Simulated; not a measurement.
Species: the tin ion Sn+. Configuration: [Kr] 4d10 5p1 4f2 (not the ground configuration). All-electron calculation, scalar-relativistic Kohn-Sham, exchange-only LDA, spin-polarised, spherical densities, finite nucleus; open shells are filled with parallel spins first (spin-orbit coupling, left out, can overturn this in heavy ions); Fermi nuclear charge, rms radius 4.6519 fm. Program: a radial shooting solver on a logarithmic mesh with Libxc functionals.

X-ray form factor f0, the Fourier transform of the density (f0(0) = 49):

| sin(theta)/lambda (1/angstrom) | f0 (electrons) |
|---|---|
| 0.05 | 47.384 |
| 0.1 | 44.990 |
| 0.15 | 42.725 |
| 0.2 | 40.223 |
| 0.25 | 37.578 |
| 0.3 | 34.941 |
| 0.4 | 30.076 |
| 0.5 | 26.092 |
| 0.6 | 23.054 |
| 0.8 | 19.049 |
| 1 | 16.355 |
| 1.25 | 13.471 |
| 1.5 | 10.904 |
| 2 | 7.355 |

Time and hardware: the calculation behind this took 0.24 s on one thread (processor not recorded).
